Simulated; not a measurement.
Calculated with an electronic-structure code (gas phase, PBE0-D4/def2-TZVP geometries, no zero-point term in ΔE). CCSD(T)/CBS is the MP2 limit (def2-TZVPP, def2-QZVPP) plus CCSD(T) − MP2 in def2-TZVPP, frozen cores. Functionals use def2-TZVPP. For Se outer-core shells are correlated without core-valence functions, which leaves a few kJ/mol of doubt a bond. Scalar relativity is left out up to krypton. Each species was taken in one conformer, which may not be the lowest.

Consider the formal exchange of groups at the Se–Si bond: `FCO[SiH2][SeH]` + `FC1C=N1` → `FC1([SeH])C=N1` + `FCO[SiH3]`.

```tsv
level	ΔE (kJ/mol)
ωB97M-V	123.5
PBE0	126.5
SCS-MP2/def2-QZVPP	121.3
CCSD/CBS(def2)	128.2
```

Task: What does CCSD(T)/CBS give? (Best estimate.)

Result: the program gave: +126.3 kJ/mol. The listed levels differ from it by -2.8, 0.2, -5.0, 1.9 kJ/mol.

Largest T1 diagnostic among the species: 0.012.

From PBE to PBE0 (25 % exact exchange), in def2-TZVPP and without D4, ΔE moves by +5.9 kJ/mol. In def2-TZVPP, CCSD(T) changes the Hartree–Fock value by −7.8 kJ/mol (the triples alone add −1.9 kJ/mol) and MP2 changes it by −6.7 kJ/mol.

CCSD(T)/CBS has its own doubt, a few kJ/mol and more with outer-core shells, so smaller differences from it don't rank the levels.

Wall times of runs on species here (6 to 10 atoms): PBE0-D4/def2-TZVPP single point (4 runs), 1.4 to 3.3 s each; CCSD(T)/def2-TZVPP single point (4 runs), 22 s to 2.4 min each. They ran on 2 to 4 threads of Arm Neoverse V1 or Intel Xeon at 2.6 GHz. The hosts were shared with other jobs. The program was a development build.
